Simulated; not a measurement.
Species: Am+. Configuration: [Rn] 5f7 7s1. Calculated with a radial shooting solver on a logarithmic mesh with Libxc functionals: Dirac Kohn-Sham, PBE, spin-unpolarised, spherical densities, point nucleus; open shells are shared between the two j in proportion to 2j + 1; speed of light set to 685.18 atomic units (5 times the physical value, a model run).

Spin-orbit splittings of the eigenvalues, e(l+1/2) - e(l-1/2), with zeta = 2 splitting/(2l+1) and mean radii in bohr:

shell  occ.  splitting (eV)  zeta (eV)  <r> j=l-1/2  <r> j=l+1/2
2p        6           127.3      84.90      0.05562      0.05599
3p        6           28.99      19.33       0.1556       0.1563
3d       10           8.037      3.215       0.1352       0.1354
4p        6           7.592      5.061       0.3477       0.3489
4d       10           1.928     0.7710       0.3439       0.3443
4f       14          0.5720     0.1634       0.3287       0.3289
5p        6           1.854      1.236       0.7430       0.7457
5d       10          0.3922     0.1569       0.8240       0.8251
5f        7         0.05716    0.01633        1.205        1.206
6p        6          0.2713     0.1809        1.835        1.843
6d        0         0.02469   0.009875        2.891        2.898
7p        0         0.02569    0.01712        5.269        5.289

Cost: the run behind this took 0.26 s on one thread (processor not recorded).
